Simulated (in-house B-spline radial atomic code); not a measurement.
## RPBE excitations of the thorium ion Th⁴⁺

Method: RPBE. Computed with a B-spline radial code for spherical atoms: linear response of the closed shell [Xe] 4f14 5d10 6s2 6p6 with the functional's adiabatic kernel; scalar-relativistic (spin-free one-electron X2C), finite nucleus, no spin-orbit coupling, no double excitations, S, P, D and F terms only; shells from n = 4 respond. Only terms of natural parity with L up to 3 were computed.

Spin-orbit coupling is strong here, so these LS terms don't match observed levels.

Command:
```bash
python run_td.py task.json out
```
Settings (radii: box in bohr, nucleus in fm):
```
Z                        90
electrons                86
configuration            [Xe] 4f14 5d10 6s2 6p6
hamiltonian              x2c
method                   rpbe,pbe
box_radius               19.1
rms_radius               5.7848
intervals                70
```

Cost of the run: 2.3 s on 1 thread of Intel(R) Xeon(R) 6975P-C (Granite Rapids), with other jobs on the host.

The lowest states, in the order of their Tamm-Dancoff energies; the method's threshold (minus the highest occupied level) is 55.13 eV. Labels give the largest channel, * marks a mixed state, and oscillator strengths are full-response dipole values. Semilocal kernels can invert the small singlet-triplet splittings of Rydberg terms. Energies in eV:

```tsv
state	full response	Tamm-Dancoff	oscillator strength
6p → 5f 3D	17.948	18.022	-
6p → 5f 1D	21.179	21.385	-
6p → 6d 3P	22.244	22.318	-
6p → 6d 3F	22.510	22.591	-
6p → 6d 1F	23.883	23.907	-
6p → 7s 3P	25.679	25.689	-
6p → 7s 1P	25.944	26.000	0.0444
6p → 6d 1P	28.012	28.692	6.61
6p → 7p 3S	31.83	31.85	-
6p → 7p 3D	32.12	32.13	-
6p → 7p 1D	32.37	32.38	-
6p → 7p 1S	33.80	33.93	-
6p → 7d 3P	?	?	-
6p → 7d 3F	39.61	39.63	-
6p → 6f 3D	39.80	39.81	-
6p → 7d 1F	39.90	39.91	-
6p → 6f 1D	40.01	40.01	-
6p → 8s 3P	40.20	40.20	-
6p → 8s 1P	40.31	40.31	0.134
6p → 7d 1P	?	?	?
6s → 5f 3F	41.19	41.23	-
6p → 8p 3S	42.68	42.69	-
```

Problem. Where does 6p → 7d 1P lie?

Solution. At 40.58 eV in full response, 40.74 eV in Tamm-Dancoff, oscillator strength 0.569.

Problem. Where does 6p → 7d 3P lie?

Solution. At 39.55 eV in full response, 39.56 eV in Tamm-Dancoff.

Problem. How large is the singlet-triplet splitting of 6p → 5f (D terms) in Tamm-Dancoff?

Solution. 3.36 eV, from the unrounded values.

Problem. What polarisabilities and dispersion coefficient does the method give?

Solution. Dipole 7.678 bohr³, quadrupole 28.75 bohr⁵, C6 54.93 hartree·bohr⁶ for two such species.
